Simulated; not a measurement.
The numbers below are computed, except where a source is named.
The astatine anion At-, [Rn], held by a Watson sphere: a shell of charge +1.11 at radius R that stands for the Madelung well of a crystal (potential energy -1.11/R inside, -1.11/r outside, in hartree with lengths in bohr). Code: a radial shooting solver on a logarithmic mesh with Libxc functionals. Model: scalar-relativistic Kohn-Sham, LDA (Slater exchange, Perdew-Wang correlation), spin-polarised, spherical densities, finite nucleus; Fermi nuclear charge, rms radius of each element as measured or else 0.836 A^(1/3) + 0.57 fm. Response by self-consistent Sternheimer equations with the Hartree and adiabatic LDA kernel, the relativistic mass of each level held fixed and spin-orbit coupling left out. The sphere does not respond.

R (bohr)  e(5d) (eV)  e(6s) (eV)  e(6p) (eV)  <r> 6p (bohr)  sum of <r^2> (bohr^2)  X-ray form factor at sin(theta)/lambda = 0.2 1/angstrom  alpha (bohr^3)
2.87         -39.865     -20.397      -8.010          2.646                  84.94                                                   71.525           44.19
4            -38.752     -19.011      -6.809          2.762                  89.88                                                   71.480           58.71
4.65         -38.180     -18.368      -6.165          2.802                  91.78                                                   71.482           66.81
6.11         -37.079     -17.211      -4.985          2.847                  94.21                                                   71.488           81.25
6.15         -37.053     -17.184      -4.957          2.848                  94.26                                                   71.489           81.56

Time and hardware: 5 timed runs behind this needed 0.42 to 0.44 s of wall time each (median 0.42 s), on one thread (processor not recorded).
